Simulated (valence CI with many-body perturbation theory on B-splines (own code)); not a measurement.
Md⁸⁵⁺: key properties

Computed by valence CI with perturbative core correlation (CI+MBPT): six valence electrons over a frozen Dirac-Fock core [Ne], a basis of 9 s, 9 p, 8 d, 6 f, 3 g, 1 h functions for each j, with the one-electron correlation potential Σ1, the two-electron term Σ2, the three-electron term Σ3, Breit, model QED; selected CI, second order for the rest, scaled by the run's own slope (own B-spline code, finite nucleus).

The last digits are not significant, and no measured levels were compared; by estimate large intervals hold to a few tenths of a per cent, small ones and those within an open d or f shell to about a per cent. Among the levels kept, up to 1400 cm⁻¹ of a level comes from second order outside the variational space, and about a tenth of that is noise between levels of different J, which matters for small intervals.

Levels are named by their leading jj configuration (3d3/2^4 stands for four electrons in 3d with j = 3/2), which in mixed levels can hold well under half, so a name can repeat and another be missing.

Rates and lifetimes use the calculated energies. Strong lines usually hold to 10 to 20 %, long lifetimes can be off by a factor of two.

**Question.** What is the ground level?

**Answer.** (3s^2 3p1/2^2 3p3/2^2) J=2, composition 67 % 3s2 3p4 3P + 33 % 3s2 3p4 1D, g = 1.310.

**Question.** What are the static dipole polarisabilities of the lowest levels?

**Answer.** (3s^2 3p1/2^2 3p3/2^2) J=2 0.000644; (3s^2 3p1/2^2 3p3/2^2) J=0 0.000642 bohr³, of which the core gives 1.02e-05.

**Question.** Name the longest-lived excited levels whose lifetime is computed, and their main decay.

**Answer.** (3s^2 3p1/2^2 3p3/2 3d3/2) J=0 at 367.6 eV lives 333 ms, mostly by M1 to (3s^2 3p1/2^2 3p3/2 3d3/2) J=1; (3s^2 3p1/2^2 3p3/2^2) J=0 at 29.9 eV lives 37.8 ms, mostly by E2 to (3s^2 3p1/2^2 3p3/2^2) J=2; (3s^2 3p1/2^2 3p3/2 3d5/2) J=4 at 694.6 eV lives 4.95 ns, mostly by M1 to (3s^2 3p1/2^2 3p3/2 3d3/2) J=3.

**Question.** Where does the other parity begin?

**Answer.** At (3s^2 3p1/2^2 3p3/2 3d3/2) J=2, 353.3 eV.

**Question.** Among levels below 2410.9 eV, which E1 lines absorb most strongly from the ground level?

**Answer.** to (3s^2 3p1/2 3p3/2^2 3d3/2) J=2 at 0.5955 nm, f = 0.405; to (3s^2 3p1/2 3p3/2^2 3d3/2) J=3 at 0.6001 nm, f = 0.348; to (3s^2 3p1/2 3p3/2^2 3d3/2) J=1 at 0.5864 nm, f = 0.184.

**Question.** What is the ionisation energy?

**Answer.** 12507 eV; NIST lists 12500 ± 220 eV (theoretical).

**Question.** How well does LS coupling describe the low levels?

**Answer.** Among the lowest 20 levels the leading LS term, summed over configurations, holds 45 % on average. For single configurations the figures are 45 % in LS and 100 % in jj coupling. Terms mix most in the J = 2 level at 1088.6 eV, where the leading one holds 23 %.

Timing: the calculation behind this needed 7.6 min on one thread of Intel Xeon at 2.3 GHz. The host was shared with other jobs, which can slow a run.
